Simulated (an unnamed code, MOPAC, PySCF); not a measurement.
Molecule: SnH₂ (charge +2, singlet). SMILES: [H][H+2].[Sn]
Structure (B3LYP-D3(BJ)/def2-TZVP (unnamed code) minimum search):
```
Sn
H 1 2.4750
H 2 0.7746 1 81.00
```
Charge +2, spin multiplicity 1.

Unscaled harmonic wavenumbers (cm⁻¹) in rising order, each level at the stationary point that it reaches from this structure (no distance between atoms moves by over 0.3 Å); the order of modes can differ between levels, and a negative number is imaginary. B3LYP-D3(BJ)/def2-TZVP (PySCF, at the structure above): 482, 577, 3938.

AM1 (MOPAC): -560, 619, 4166. Zero-point energy 6.8 against 7.1 kcal/mol; where all levels lie over 400 cm⁻¹, the wavenumbers are on average 1.065 times those of B3LYP-D3(BJ)/def2-TZVP. This level finds the structure a saddle point. The zero-point energy leaves imaginary modes out.

PM3 (MOPAC): -543, 582, 4330. Zero-point energy 7.0 against 7.1 kcal/mol; where all levels lie over 400 cm⁻¹, the wavenumbers are on average 1.054 times those of B3LYP-D3(BJ)/def2-TZVP. This level finds the structure a saddle point. The zero-point energy leaves imaginary modes out.

B3LYP/6-31G* with LANL2DZ past Ar (unnamed code): -516, 486, 4076. Zero-point energy 6.5 against 7.1 kcal/mol; where all levels lie over 400 cm⁻¹, the wavenumbers are on average 0.939 times those of B3LYP-D3(BJ)/def2-TZVP. This level finds the structure a saddle point. The zero-point energy leaves imaginary modes out.
